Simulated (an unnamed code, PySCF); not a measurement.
Energy difference 2 R1 + R2 → 2 P1, each structure at its B3LYP-D3(BJ)/def2-TZVP stationary point, reached from a drawn start (curvature not checked).
R1, OZr (SMILES [O]=[Zr]) (charge 0, multiplicity 1, Z-matrix in Å and degrees):
```
Zr
O 1 1.7178
```
P1: O2Zr (SMILES [O]=[Zr]=[O]), charge 0, multiplicity 1.
R2, O2 (SMILES O=O) (charge 0, multiplicity 3):
```tsv
atom	x (Å)	y (Å)	z (Å)
O	0.0000	0.0000	0.6022
O	0.0000	0.0000	-0.6022
```

```json
[
 {"level": "SVWN5/def2-TZVPP", "reaction energy (kJ/mol)": "-824.8", "cost": "×0.8"},
 {"level": "PBE/def2-TZVPP", "reaction energy (kJ/mol)": "-794.5", "cost": "×1"},
 {"level": "PBE-D3(BJ)/def2-TZVPP", "reaction energy (kJ/mol)": "-797.5", "cost": "×1"},
 {"level": "BLYP/def2-TZVPP", "reaction energy (kJ/mol)": "-759.1", "cost": "×1"},
 {"level": "BLYP-D4/def2-TZVPP", "reaction energy (kJ/mol)": "-763.4", "cost": "×1"},
 {"level": "revPBE/def2-TZVPP", "reaction energy (kJ/mol)": "-788.4", "cost": "×1"},
 {"level": "revPBE-D4/def2-TZVPP", "reaction energy (kJ/mol)": "-793.0", "cost": "×1"},
 {"level": "r2SCAN-D3(BJ)/def2-TZVPP", "reaction energy (kJ/mol)": "-842.7", "cost": "×2"},
 {"level": "B3LYP/def2-TZVPP", "reaction energy (kJ/mol)": "-740.6", "cost": "×1"},
 {"level": "B3LYP-D3(BJ)/def2-TZVPP", "reaction energy (kJ/mol)": "-746.8", "cost": "×1"},
 {"level": "B3LYP-D4/def2-TZVPP", "reaction energy (kJ/mol)": "-743.9", "cost": "×1"},
 {"level": "PBE0/def2-TZVPP", "reaction energy (kJ/mol)": "-758.8", "cost": "×1"},
 {"level": "B2PLYP/def2-TZVPP", "reaction energy (kJ/mol)": "-776.4", "cost": "×2"},
 {"level": "B2PLYP-D3(BJ)/def2-TZVPP", "reaction energy (kJ/mol)": "-779.8", "cost": "×2"},
 {"level": "B2PLYP-D4/def2-TZVPP", "reaction energy (kJ/mol)": "-777.9", "cost": "×2"},
 {"level": "MP2/def2-TZVPP", "reaction energy (kJ/mol)": "-843.2", "cost": "-"},
 {"level": "MP2/def2-QZVPP", "reaction energy (kJ/mol)": "-865.4", "cost": "-"},
 {"level": "SCS-MP2/def2-TZVPP", "reaction energy (kJ/mol)": "-819.5", "cost": "-"},
 {"level": "CCSD/def2-QZVPP", "reaction energy (kJ/mol)": "-715.7", "cost": "-"},
 {"level": "CCSD(T)/def2-QZVPP", "reaction energy (kJ/mol)": "-747.1", "cost": "×20"}
]
```

P less R. No zero-point or thermal terms; singlets are restricted closed shells; open shells are unrestricted; no spin–orbit coupling. The spin states of the d-block species are the ones drawn and need not be the lowest.

Cores are frozen in the correlated methods.

Programs: unnamed code (Gaussian orbitals); PySCF for the D3/D4 terms. Each number belongs to the level named beside it. Elements past Kr take the def2 small-core potentials, without spin–orbit coupling.

Costs are rough ratios of core time to PBE/def2-TZVPP (about 2.7 s over the structures, on one shared machine); a dash marks a level with no comparable run of its own.

The unnamed code is an electronic-structure program.
